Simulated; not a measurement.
The numbers below are computed, except where a source is named.
Po27+, 57 electrons, occupied as [Kr] 4d10 4f11 (the NIST ground configuration).

Code: a radial shooting solver on a logarithmic mesh with Libxc functionals. Model: non-relativistic Kohn-Sham, LDA (Slater exchange, Perdew-Wang correlation), spin-unpolarised, spherical densities, point nucleus; relativity is left out, which matters for an element this heavy.

Energy parts (eV):
total: -553633.19
kinetic: 553492.79
electron-nucleus: -1270548.09
Hartree: 172589.13
exchange-correlation: -9167.02

Orbitals (lengths in bohr, moments of r in powers of bohr; <r^-3> diverges for s and p1/2; r(90%) holds 90 % of the orbital's charge):
| orbital | occ. | eigenvalue (eV) | r(90%) | <r^4> | <r> | <r^-3> |
|---|---|---|---|---|---|---|
| 1s | 2 | -83821.63 | 0.0320 | 4.742e-07 | 0.01802 | - |
| 2s | 2 | -14868.20 | 0.116 | 0.00007536 | 0.07569 | - |
| 2p | 6 | -14366.13 | 0.103 | 0.00004694 | 0.06389 | 21150 |
| 3s | 2 | -4173.717 | 0.276 | 0.002484 | 0.1897 | - |
| 3p | 6 | -3933.201 | 0.268 | 0.002174 | 0.1802 | 4699 |
| 3d | 10 | -3483.366 | 0.242 | 0.001417 | 0.1568 | 845.2 |
| 4s | 2 | -1508.597 | 0.574 | 0.04723 | 0.4038 | - |
| 4p | 6 | -1400.960 | 0.580 | 0.04874 | 0.4037 | 1222 |
| 4d | 10 | -1201.893 | 0.589 | 0.05079 | 0.4004 | 201.8 |
| 4f | 11 | -932.2092 | 0.591 | 0.05010 | 0.3856 | 50.39 |

The highest occupied level is 4f at -932.21 eV. The density falls to 0.001 e/bohr^3 at r = 1.24 bohr. Virial ratio -V/T = 2.00025. For comparison, the ionisation energy in NIST's Atomic Spectra Database is 930 eV (theoretical). In exact Kohn-Sham theory the highest level is minus the ionisation energy; the functional's error, spin-orbit coupling or QED terms that a run lacks, the filling of open shells and the uncertainty of a tabulated value can all part the two. Summed over all electrons, <r^2> = 5.838 bohr^2, which gives a Langevin (diamagnetic) susceptibility term of -4.62 x 10^-6 cm^3/mol. The electron density at the nucleus is 4.254e+05 e/bohr^3.

Beside tabulated values, note that spin-unpolarised runs miss the spin-polarisation part of the exchange energy of open shells.

Time and hardware: the run behind this took 0.08 s of wall time on one thread (processor not recorded).
